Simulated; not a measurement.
Consider the formal exchange of groups at the Si–Al bond: `F[Si](F)(F)[AlH2]` + `C[SiH3]` → `C[SiH2][Si](F)(F)F` + `[AlH3]`.

Computed with an electronic-structure code on PBE0-D4/def2-TZVP structures; ΔE is electronic, products minus reactants. CBS: MP2 limit from def2 TZ/QZ plus the TZ coupled-cluster correction, frozen cores. This one scheme is used for every species. DFT in def2-TZVPP. B3LYP here is the variant with VWN-RPA as its local correlation; programs differ in this. HSE06 is defined as in plane-wave codes. One conformer a species, not always the lowest.

```tsv
level	ΔE (kcal/mol)	difference from CCSD(T)/CBS
LDA (SPW92)	0.1	-0.4
PBE-D4	0.2	-0.3
BLYP-D4	0.1	-0.4
B97M-V	-3.6	-4.1
PBE0-D4	0.1	-0.4
B3LYP-D4	0.0	-0.5
r2SCAN0-D4	-0.2	-0.7
HSE06-D4	0.1	-0.4
BHLYP-D4	0.1	-0.4
CAM-B3LYP-D4	0.2	-0.3
ωB97X-V	0.1	-0.4
ωB97M-V	0.0	-0.5
PBE-QIDH	0.4	-0.1
PBE	1.0	0.5
revPBE	1.3	0.8
BLYP	1.6	1.1
r2SCAN	0.0	-0.5
PBE0	0.8	0.3
B3LYP	1.3	0.8
r2SCANh	0.0	-0.5
HSE06	0.8	0.3
BHLYP	1.1	0.6
CAM-B3LYP	1.0	0.5
LC-ωPBE	0.5	0.0
RPA@PBE/def2-TZVPP	0.7	0.2
HF/def2-SVP	1.2	0.7
MP2/def2-SVP	-0.2	-0.7
CCSD/def2-SVP	0.5	0.0
CCSD(T)/def2-SVP	0.2	-0.3
HF/def2-TZVPP	1.3	0.8
MP2/def2-TZVPP	0.2	-0.3
SCS-MP2/def2-TZVPP	0.7	0.2
CCSD/def2-TZVPP	0.7	0.2
CCSD(T)/def2-TZVPP	0.5	0.0
HF/def2-QZVPP	1.4	0.9
MP2/def2-QZVPP	0.3	-0.2
SCS-MP2/def2-QZVPP	0.7	0.2
HF/CBS(def2)	1.4	0.9
MP2/CBS(def2)	0.3	-0.2
CCSD/CBS(def2)	0.7	0.2
CCSD(T)/CBS	0.5	0
```

Largest T1 diagnostic among the species: 0.012.

In def2-TZVPP, CCSD(T) changes the Hartree–Fock value by −0.8 kcal/mol (the triples alone add −0.2 kcal/mol) and MP2 changes it by −1.1 kcal/mol. Leaving LDA and LC-ωPBE aside and taking each functional with its dispersion term where it has one, the values, not all of them listed here, spread over 4.5 kcal/mol, from B97M-V to B2PLYP. LDA lies −0.9 kcal/mol from PBE without D4. The D4 term adds −1.3 kcal/mol with B3LYP and −0.7 kcal/mol with PBE0; it sums over pairs of atoms, weighted by their polarisabilities, and B3LYP, whose exchange is more repulsive, gets the larger term.

CCSD(T)/CBS has its own doubt, a few kJ/mol and more with outer-core shells, so smaller differences from it don't rank the levels.

Wall-clock times of runs on species here (4 to 11 atoms): BLYP-D4/def2-TZVPP single point (4 runs), 0.35 to 2.9 s each on 2 to 4 threads; PBE0-D4/def2-TZVPP single point (4 runs), 0.35 to 4 s each on 2 to 4 threads; B3LYP-D4/def2-TZVPP single point (4 runs), 0.5 to 7.5 s each on 2 to 4 threads; CCSD(T)/def2-QZVPP single point, 4.9 s on 2 threads; PBE0-D4/def2-TZVP relaxation (4 runs), 1.1 to 42 s each on 2 to 4 threads; PBE0-D4/def2-TZVP vibrational analysis (4 runs), 6 s to 4.8 min each on 2 to 4 threads. They ran on Arm Neoverse V1 or Arm Neoverse V2 (where recorded). Some hosts were shared, so the times are rough. The program was a development build.
